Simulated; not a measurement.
The structure below was handed to an optimiser as a first guess. C6H4, drawn as [CH]C(=C)C1=C=C1.

```xyz
10

C     -0.4961     0.1250     0.3495
C     -0.6593     1.5419     0.7802
C     -1.5115    -0.7292     0.4549
C      0.7750    -0.2991    -0.2378
C      1.5527    -1.1885    -0.7750
C      2.1560    -0.0437    -0.6740
H     -0.9626     2.1648    -0.0872
H     -1.4096    -1.7568     0.1273
H     -2.4599    -0.4129     0.8717
H      3.0154     0.5983    -0.8094
```
Charge 0, spin multiplicity 1.

**Question.** Does this structure survive relaxation with PBE-D3(BJ)/def2-TZVP, restricted as run, and what comes out?

**Answer.** After 44 energy evaluations the energy has fallen by 419.7 kJ/mol and it rearranges to allenylcyclopropenylidene, a singlet carbene, SMILES C=C=CC1=C[C]1. Against the intended bonding: No longer counted as bonds: C1–C4 (1.46 → 2.40 Å). Newly counted as bonds: C2–C4 (2.55 → 1.44 Å). The end point (Cs): minimum.

Final geometry:
Bonds (Å): C1–C2 1.323, C1–C3 1.300, C2–C4 1.438, C2–H7 1.095, C3–H8 1.093, C3–H9 1.093, C4–C5 1.435, C4–C6 1.341, C5–C6 1.414, C6–H10 1.088; angles (°): C2–C1–C3 178.9, C1–C2–C4 120.7, C1–C2–H7 119.9, C4–C2–H7 119.5, C1–C3–H8 121.2, C1–C3–H9 121.2, H8–C3–H9 117.7, C2–C4–C5 147.7, C2–C4–C6 151.1, C5–C4–C6 61.2, C4–C5–C6 56.1, C4–C6–C5 62.7, C4–C6–H10 149.9, C5–C6–H10 147.4.

Another start of this set ends 130.2 kJ/mol lower at this level (C#CC=C=C=C; Cs). Bonds are judged by distance (1.2 times the sum of covalent radii, 1.32 for bridging hydrogen, 1.5 where pieces are held stiffly; atoms across a flat four-ring of two O, N, S or halogen bridges, and doubly bridged s-block atoms, are not joined).

The first relaxation and Hessian took about 5 core-minutes (a rough figure).
